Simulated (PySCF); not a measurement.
Geometry (Å), X unknown:
| atom | x | y | z |
| --- | --- | --- | --- |
| X1 | 0.12 | 0.04 | -2.24 |
| N2 | 0.15 | 0.04 | -0.21 |
| C3 | 0.15 | 0.04 | 0.94 |
| C4 | 0.15 | 0.05 | 2.39 |
| H5 | 1.06 | 0.55 | 2.75 |
| H6 | 0.13 | -0.98 | 2.77 |
| H7 | -0.73 | 0.59 | 2.76 |
| S8 | 0.16 | 0.07 | -4.51 |
| H9 | -1.07 | -0.47 | -4.68 |

Total charge 0, multiplicity 1, PBE0-D3(BJ)/def2-SVP geometry.

GIAO shieldings of the other atoms, PBE0, x2c-TZVPall-2c with free s on X and pcSseg-1 elsewhere, two-component X2C with screened spin–orbit coupling, gas phase (PySCF).

```tsv
atoms	spin-free (ppm)	with spin–orbit (ppm)
N2	41.0	16.0
C3	72.8	69.1
C4	182.8	182.4
H5/H6/H7	29.08	29.41
H9	31.41	32.15
```

The difference holds spin–orbit coupling.

Question: What is X, and roughly what is its own shielding with spin–orbit coupling?

Answer: X is gold (Au); σ = 11552 ppm at X1. The compound is Au(NCMe)(SH) (CC#[N]->[Au][SH], C2H4AuNS).

Cost: of two timed runs behind this (inputs of 9 atoms), the shorter took 41 s of wall time and the longer 2.8 min, on one thread of Intel Xeon 6975P-C. The hosts were shared with other jobs, which can slow a run.
